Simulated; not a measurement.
Cf LXIX, configuration [Ar] 3d10 4s2 (the NIST ground configuration).

Method: non-relativistic Kohn-Sham, TPSS, spin-polarised, spherical densities, point nucleus; meta-GGA in the generalised Kohn-Sham scheme; relativity is left out, which matters for an element this heavy; computed with a radial shooting solver on a logarithmic mesh with Libxc functionals.

Energy parts (hartree):
| part | energy |
|---|---|
| total | -25655.1477 |
| kinetic | 25653.4419 |
| electron-nucleus | -54830.7420 |
| Hartree | 3830.2746 |
| exchange-correlation | -308.1222 |

Orbitals (lengths in bohr, moments of r in powers of bohr; r(max) is where P^2 peaks):
| orbital | occ. | eigenvalue (hartree) | <r^4> | r(max) |
|---|---|---|---|---|
| 1s | 2 | -4373.956 | 2.536e-07 | 0.01024 |
| 2s | 2 | -898.8478 | 0.00003878 | 0.05523 |
| 2p | 6 | -877.0073 | 0.00002392 | 0.04271 |
| 3s | 2 | -339.7321 | 0.001098 | 0.1468 |
| 3p | 6 | -329.4558 | 0.0009357 | 0.1372 |
| 3d | 10 | -310.8932 | 0.0005743 | 0.1064 |
| 4s | 2 | -175.9832 | 0.01289 | 0.2953 |

The highest occupied level is 4s at -4788.7 eV. The density falls to 0.001 e/bohr^3 at r = 0.71 bohr. Virial ratio -V/T = 2.00007. For comparison, the ionisation energy in NIST's Atomic Spectra Database is 5430 eV (theoretical). In exact Kohn-Sham theory the highest level is minus the ionisation energy, but local and semilocal functionals leave it too shallow, through self-interaction and a potential that decays too fast; potentials with the right tail come closer. The electron density at the nucleus is 6.827e+05 e/bohr^3.

Run time: the calculation behind this took 0.09 s of wall time on one thread (processor not recorded).
